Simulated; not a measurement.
The gradient vanishes at this geometry of [SbHF]+ (point group C∞v).

```xyz
3

Sb     0.0000     0.0000     0.0527
H      0.0000     0.0000     1.8758
F      0.0000     0.0000    -1.9284
```
Charge +1, spin multiplicity 1.

### Question
A frequency calculation with frozen-core CCSD(T)/def2-TZVP with def2 ECPs, restricted follows. What does it show?

### Answer
Saddle of order 2, 3844i, 3844i cm⁻¹. Vibrational wavenumbers (cm⁻¹): 3844i, 3844i, 511, 1676. The lowest imaginary mode moves mainly H2. Stepping along it and relaxing lowers the energy by 83.2 kcal/mol: the bonds are kept, in a shape that is bent, 93° (that point against this one: F–Sb 1.85 against 1.98 Å; H–Sb 1.71 against 1.82 Å; sorted bond angles differing by up to 87°), and the point group is then Cs (minimum). Frozen orbitals beyond the core potentials: 5. At the first point: The log notes that the restricted HF determinant, a minimum among restricted ones, is lowered by spin polarisation, as is common in HF with low-lying triplets, stretched bonds or diradicals. At the first point: An imaginary wavenumber of thousands of cm⁻¹ is too large for a motion of nuclei on one smooth surface; it usually comes from a determinant near an instability or a crossing of states. At the first point: The multiplicity was held at 1; other spin states were not compared, and one may lie lower. At the first point: The T1 diagnostic is 0.028, a warning sign for a single-reference method.
